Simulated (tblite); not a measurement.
C7H7ClO2S.
Z-matrix (Å and degrees, GFN2-xTB geometry), rows numbered from 1:
```
C 
S   1  1.8135
C   2  1.7358  1  104.86
C   3  1.4156  2  121.41  1  -146.57
C   4  1.3672  3  106.79  2   178.84
C   5  1.4830  4  131.09  3  -179.47
O   5  1.3358  4  110.42  3     0.04
C   7  1.3643  5  108.35  4     0.97
C   8  1.4275  3  132.39  2     7.07
O   9  1.1986  8  128.98  3     4.18
Cl  9  1.7753  8  111.61  3  -177.46
H   1  1.0856  2  108.92  3    57.52
H   1  1.0853  2  105.37  3   175.86
H   1  1.0852  2  110.50  3   -64.51
H   4  1.0700  3  125.56  2    -0.46
H   6  1.0889  5  110.12  4   122.80
H   6  1.0852  5  110.07  4     1.84
H   6  1.0891  5  109.96  4  -118.68
```

Level: GFN2-xTB in tblite, geometry and Hessian alike; calculated harmonic values, unscaled, isolated species. This tight-binding method is rough: wavenumbers can miss measured ones by several per cent, in bad cases by 10 to 20. One conformer, not necessarily the lowest.

Harmonic wavenumbers (cm⁻¹): 43.2, 47.1, 63.3, 120.8, 132.5, 144.4, 172.2, 201.2, 244.3, 280.4, 343.6, 400.1, 417.4, 481.8, 545.8, 560.5, 607.5, 641.3, 706.5, 732.9, 804.3, 820.9, 947.9, 962.1, 989.5, 1004.9, 1027.4, 1060.4, 1113.7, 1245.2, 1274.3, 1312.9, 1365.9, 1391.9, 1430.8, 1432.6, 1443.7, 1447.3, 1457.7, 1566.7, 1754.7, 3013.4, 3027.1, 3038.1, 3050.1, 3062.5, 3071.0, 3197.3.

A = 905.0, B = 800.4, C = 437.4 MHz; mass 189.986 u (most abundant isotopes); point group C1, symmetry number 1.

Question: What is the zero-point energy?

Answer: Half the sum of the wavenumbers: 27101 cm⁻¹ = 324.19 kJ/mol.

Question: Entropy at 500 K, 1 bar (ideal gas, RRHO, classical rotation)?

Answer: Translation 185.04, rotation 137.39, vibration 255.58: S = 578.0 J/(mol K).

Question: And Cp and H(500 K) − H(0)?

Answer: Cp = 252.98 J/(mol K), of which vibrations give 219.72 (their classical limit is 48 R = 399.1); H(500 K) − H(0) = 78.39 kJ/mol without the zero-point energy, 61.76 from vibrations.

Question: Blend soft modes into free rotors: weight 1/[1 + (100 cm⁻¹/ν̃)⁴] for the oscillator and the rest for a rotor with moment μB/(μ + B), μ = h/(8π²ν), B = 10⁻⁴⁴ kg m². What vibrational entropy results?

Answer: 231.81 J/(mol K) in place of 255.58, which changes −T·S at 500 K by +11.88 kJ/mol.

Question: How do the functions run with temperature in this model?

Answer: 
| T (K) | S (J/(mol K)) | Cp (J/(mol K)) | H − H(0) (kJ/mol) | G − H(0) (kJ/mol) | ln q(vib) |
| --- | --- | --- | --- | --- | --- |
| 150 | 365.0 | 118.5 | 11.75 | -43.01 | 4.52 |
| 250 | 435.8 | 161.9 | 25.79 | -83.17 | 8.00 |
| 298.15 | 466.1 | 182.0 | 34.07 | -104.89 | 9.60 |
| 400 | 525.1 | 221.0 | 54.64 | -155.42 | 12.84 |
| 600 | 626.5 | 278.9 | 105.03 | -270.87 | 18.79 |
| 900 | 750.6 | 331.6 | 197.36 | -478.16 | 26.77 |

q(vib) and H(0) count from the zero-point level.

Question: What must be added to the electronic energy to get the Gibbs energy at 500 K and 1 bar?

Answer: ZPE + [H(500 K) − H(0)] − T·S = 324.19 + 78.39 − 289.00 = 113.58 kJ/mol.

Question: Which modes carry the vibrational entropy at 500 K?

Answer: 43.2 cm⁻¹: 25.66; 47.1 cm⁻¹: 24.94; 63.3 cm⁻¹: 22.48; 120.8 cm⁻¹: 17.14; 132.5 cm⁻¹: 16.38; 144.4 cm⁻¹: 15.68 J/(mol K); the other 42 give 133.30 together.

Hindered rotation and anharmonicity are outside this model. Other conformers, if any are populated, would add a mixing term that is left out. The structure is chiral; the term R ln 2 for an equal mix with its mirror image is left out.
